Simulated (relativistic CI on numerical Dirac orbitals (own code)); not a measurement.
# Line list: Electric-dipole lines, Cf53+

Computed by Dirac-Coulomb-Breit CI, orbitals from a KLI potential per configuration, QED by a radiative potential, unscaled Slater integrals (own radial code, finite nucleus).

Configuration list (outside the closed core [Ar] 3d10): 4s2 4p6 4d9, 4s2 4p6 4d8 4f, 4s2 4p5 4d10, 4s2 4p5 4d9 4f, 4s 4p6 4d10, 4s 4p6 4d9 4f, 4s2 4p6 4d8 5s, 4s2 4p6 4d7 4f 5s, 4s2 4p6 4d8 5p, 4s2 4p6 4d8 5d, 4s2 4p5 4d9 5s. Double excitations out of closed p, d and f shells are left out; levels of such configurations are missing from the list, as are those of other unlisted configurations, and high levels can miss mixing partners.

```csv
λ vac (Å),Lower,Upper,A (s⁻¹),log gf,S velocity/length
11.349,4s2 4p6 4d9 2D_5/2 [1],4s2 4p6 4d8 5p 2F°_7/2 [198],8.70e+12,0.13,0.92
11.350,4s2 4p6 4d9 2D_5/2 [1],4s2 4p6 4d8 5p 4D°_3/2 [197],8.24e+12,-0.20,0.92
11.387,4s2 4p6 4d9 2D_5/2 [1],4s2 4p6 4d8 5p 2D°_5/2 [192],5.64e+12,-0.18,0.92
17.870,4s2 4p6 4d8 4f 4I°_11/2 [33],4s2 4p5 4d9 4f 2G_9/2 [186],6.09e+12,0.47,0.91
17.872,4s2 4p6 4d9 2D_3/2 [2],4s2 4p5 4d10 2P°_1/2 [138],2.15e+13,0.31,0.96
17.993,4s2 4p6 4d8 4f 2K°_13/2 [37],4s2 4p5 4d9 4f 2I_11/2 [184],1.13e+13,0.82,0.88
18.072,4s2 4p6 4d8 4f 2I°_11/2 [44],4s2 4p5 4d9 4f 2H_9/2 [194],8.84e+12,0.64,0.88
26.105,4s2 4p5 4d10 2P°_3/2 [18],4s2 4p5 4d9 4f 2D_5/2 [158],3.91e+12,0.38,0.67
27.497,4s2 4p5 4d10 2P°_3/2 [29],4s2 4p5 4d9 4f 2D_5/2 [158],4.11e+12,0.45,0.69
27.748,4s2 4p6 4d9 2D_5/2 [1],4s2 4p6 4d8 4f 2P°_3/2 [72],1.09e+13,0.70,0.76
28.021,4s2 4p6 4d9 2D_5/2 [1],4s2 4p6 4d8 4f 2D°_5/2 [70],8.64e+12,0.79,0.69
28.023,4s2 4p6 4d9 2D_5/2 [1],4s2 4p6 4d8 4f 2F°_7/2 [69],9.50e+12,0.95,0.78
28.126,4s2 4p6 4d9 2D_3/2 [2],4s2 4p6 4d8 4f 2F°_5/2 [84],9.48e+12,0.83,0.77
28.502,4s2 4p6 4d9 2D_3/2 [2],4s2 4p6 4d8 4f 2D°_3/2 [83],8.30e+12,0.61,0.68
30.618,4s2 4p6 4d9 2D_3/2 [2],4s2 4p6 4d8 4f 2P°_1/2 [75],2.73e+12,-0.11,0.67
32.597,4s2 4p6 4d8 4f 2F°_5/2 [3],4s2 4p5 4d9 4f 4D_3/2 [98],1.64e+12,0.02,0.84
32.607,4s2 4p6 4d8 4f 4P°_3/2 [4],4s2 4p5 4d9 4f 4P_1/2 [100],3.42e+12,0.04,0.84
32.708,4s2 4p6 4d8 4f 2H°_11/2 [21],4s2 4p5 4d9 4f 2G_9/2 [121],1.76e+12,0.45,0.85
32.764,4s2 4p6 4d8 4f 4I°_15/2 [14],4s2 4p5 4d9 4f 4H_13/2 [116],3.22e+12,0.86,0.83
32.807,4s2 4p6 4d8 4f 2I°_13/2 [6],4s2 4p5 4d9 4f 2H_11/2 [101],3.29e+12,0.80,0.84
32.886,4s2 4p6 4d8 4f 4H°_13/2 [19],4s2 4p5 4d9 4f 4G_11/2 [118],2.42e+12,0.67,0.84
32.902,4s2 4p6 4d8 4f 4F°_7/2 [5],4s2 4p5 4d9 4f 4F_5/2 [97],1.80e+12,0.24,0.85
32.988,4s2 4p6 4d8 4f 2H°_9/2 [12],4s2 4p5 4d9 4f 2G_7/2 [109],1.31e+12,0.23,0.85
32.998,4s2 4p6 4d8 4f 4G°_11/2 [24],4s2 4p5 4d9 4f 2G_9/2 [123],1.83e+12,0.47,0.85
33.014,4s2 4p6 4d8 4f 4H°_11/2 [9],4s2 4p5 4d9 4f 4G_9/2 [102],2.81e+12,0.66,0.84
33.132,4s2 4p6 4d8 4f 4G°_9/2 [7],4s2 4p5 4d9 4f 4F_7/2 [99],2.47e+12,0.51,0.85
33.497,4s2 4p6 4d8 4f 4G°_7/2 [26],4s2 4p5 4d9 4f 2F_5/2 [127],2.28e+12,0.36,0.83
33.562,4s2 4p6 4d8 4f 4I°_13/2 [49],4s2 4p5 4d9 4f 4H_11/2 [144],1.82e+12,0.57,0.85
33.633,4s2 4p6 4d8 4f 4I°_11/2 [33],4s2 4p5 4d9 4f 4H_9/2 [132],1.65e+12,0.45,0.85
33.743,4s2 4p6 4d8 4f 2F°_7/2 [28],4s2 4p5 4d9 4f 2F_7/2 [125],1.67e+12,0.36,0.91
33.798,4s2 4p6 4d8 4f 2F°_5/2 [17],4s2 4p5 4d9 4f 2F_5/2 [111],1.52e+12,0.20,0.91
33.799,4s2 4p6 4d8 4f 2K°_13/2 [37],4s2 4p5 4d9 4f 2I_11/2 [133],1.95e+12,0.60,0.79
33.814,4s2 4p6 4d8 4f 2K°_15/2 [54],4s2 4p5 4d9 4f 2I_13/2 [145],1.91e+12,0.66,0.80
33.863,4s2 4p6 4d8 4f 2F°_5/2 [3],4s2 4p5 4d9 4f 2D_3/2 [90],9.65e+11,-0.18,0.88
33.949,4s2 4p6 4d9 2D_3/2 [2],4s2 4p6 4d8 4f 2D°_3/2 [68],1.07e+12,-0.13,0.66
34.574,4s2 4p6 4d9 2D_5/2 [1],4s2 4p6 4d8 4f 2F°_5/2 [27],7.37e+11,-0.10,0.63
34.611,4s2 4p6 4d9 2D_3/2 [2],4s2 4p6 4d8 4f 4G°_5/2 [67],6.82e+11,-0.13,0.71
34.629,4s2 4p6 4d9 2D_5/2 [1],4s2 4p6 4d8 4f 4G°_7/2 [26],6.94e+11,0.00,0.74
34.650,4s2 4p6 4d8 4f 4F°_7/2 [5],4s2 4p5 4d9 4f 4F_7/2 [88],6.32e+11,-0.04,0.90
34.668,4s2 4p6 4d8 4f 4G°_9/2 [7],4s2 4p5 4d9 4f 4G_9/2 [89],7.92e+11,0.15,0.92
34.756,4s2 4p6 4d8 4f 4H°_11/2 [9],4s2 4p5 4d9 4f 4H_11/2 [91],6.85e+11,0.17,0.93
34.868,4s2 4p6 4d8 4f 2H°_9/2 [12],4s2 4p5 4d9 4f 2H_9/2 [95],1.16e+12,0.33,0.92
35.095,4s2 4p6 4d8 4f 2H°_11/2 [21],4s2 4p5 4d9 4f 4G_11/2 [103],8.46e+11,0.27,0.93
35.211,4s2 4p6 4d8 4f 2I°_13/2 [6],4s2 4p5 4d9 4f 2I_13/2 [87],7.39e+11,0.28,0.95
35.514,4s2 4p6 4d8 4f 4I°_15/2 [14],4s2 4p5 4d9 4f 4I_15/2 [96],7.14e+11,0.33,0.97
```

Terms are leading LS components. Brackets give the number of a level in order of energy, since labels repeat. The list gives strong lines, with weight on those to low levels, among the lowest 200 of 793 levels, so that lines to higher ones, which can be the strongest, are missing. Levels whose partners in the same complex of configurations lie outside the list can be far off, and so can their lines. Rates are taken at the computed energies, electric ones in the length gauge. A velocity-to-length ratio far from 1 marks an uncertain rate.

At this charge energies of transitions that change n are usually good to better than 1 %, and those within a shell (Δn = 0) to a few per cent.

LS names give the leading component of a level, which can be under half, so a name can repeat, a term be missing and a line seem to break the LS rules.

The calculation behind this took 0.55 s of wall time on one thread of Intel Xeon 6975P-C (Granite Rapids). The host was shared with other jobs.
